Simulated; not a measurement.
Two members of one family (Series BeX2), computed with an electronic-structure code in the gas phase. The two geometries come from different levels. A negative affinity means that the extra electron isn't bound at that geometry and level; within about 0.2 eV of zero the sign isn't settled. Binding counts from free atoms in the multiplicity of their measured ground term, without zero-point energy. A dash marks a value that wasn't run or was left out as unsound. The structures are stationary points that may keep the symmetry of their start. Remarks come from the PBE and PBE0 runs and from stability tests at other levels; not every state was tested. A HOMO above zero means that the electron is unbound at that level and held by the basis, or that self-interaction error raises the level; the energy of removing that electron tells which.

First: Be(NH2)2 (singlet, charge 0, r2SCAN-D4/def2-TZVP geometry).

```
atom    x (Å)    y (Å)    z (Å)
 Be1  -0.0009  -0.0005  -0.0001
  N2   0.8757  -1.2173  -0.1849
  H3   0.9979  -1.7200  -1.0493
  H4   1.4295  -1.6513   0.5362
  N5  -0.8758   1.2175   0.1854
  H6  -1.8480   1.2002   0.4492
  H7  -0.5784   2.1714   0.0636
```

```csv
level,HOMO (eV),LUMO (eV),gap (eV),vertical EA (eV),binding per atom (eV)
PBE-D4/def2-TZVPD,-5.71,-0.80,4.90,-0.65,3.61
r2SCAN-D4/def2-TZVPD,-5.94,-0.16,5.78,-0.80,3.51
PBE0-D4/def2-SVP,-6.83,0.53,7.36,–,3.50
PBE0-D4/def2-TZVP,-6.97,-0.08,6.90,–,3.49
PBE0-D4/def2-TZVPD,-7.08,-0.19,6.89,-0.76,3.51
```

Remarks: HOMO above zero (-1 doublet).

Second: Be(CCH)2 (singlet, charge 0, r2SCAN-D4/def2-SVP geometry).

```tsv
atom	x (Å)	y (Å)	z (Å)
Be1	0.0006	0.0000	0.0051
C2	-0.9825	1.3014	0.1051
C3	-1.7207	2.2789	0.1772
H4	-2.3694	3.1362	0.2422
C5	0.9825	-1.3020	-0.0978
C6	1.7201	-2.2791	-0.1799
H7	2.3694	-3.1354	-0.2520
```

Problem. Estimate the same table for the second.

Solution. 
| level | HOMO (eV) | LUMO (eV) | gap (eV) | vertical EA (eV) | binding per atom (eV) |
| --- | --- | --- | --- | --- | --- |
| PBE-D4/def2-TZVPD | -7.02 | -2.32 | 4.71 | -0.05 | 4.97 |
| r2SCAN-D4/def2-TZVPD | -7.23 | -2.03 | 5.20 | -0.08 | 4.81 |
| PBE0-D4/def2-SVP | -8.11 | -1.41 | 6.70 | – | 4.87 |
| PBE0-D4/def2-TZVP | -8.18 | -1.45 | 6.73 | – | 4.82 |
| PBE0-D4/def2-TZVPD | -8.19 | -1.47 | 6.71 | -0.14 | 4.82 |

Remarks: HOMO above zero (-1 doublet).

Wall time of the runs with 7 atoms in the input: PBE0-D4/def2-SVP single point (2 runs), 0.3 to 0.4 s each; PBE-D4/def2-TZVPD single point (4 runs), 0.6 to 20 s each; PBE0-D4/def2-TZVP single point (6 runs), 0.65 to 20 s each; r2SCAN-D4/def2-SVP relaxation, 2.8 s; PBE0-D4/def2-TZVPD single point (4 runs), 0.7 to 10 s each; r2SCAN-D4/def2-TZVPD single point (4 runs), 1.1 to 12 s each; r2SCAN-D4/def2-TZVP relaxation, 5.5 s. They ran on 4 threads of Arm Neoverse V1 or Arm Neoverse V2. Launch command: `dft run in.yaml --threads 4 --pin off --events-out ev --progress --plain --max-ram 3916MiB`. This isn't a like-for-like benchmark. The hosts were shared with other jobs. The program was a development build.
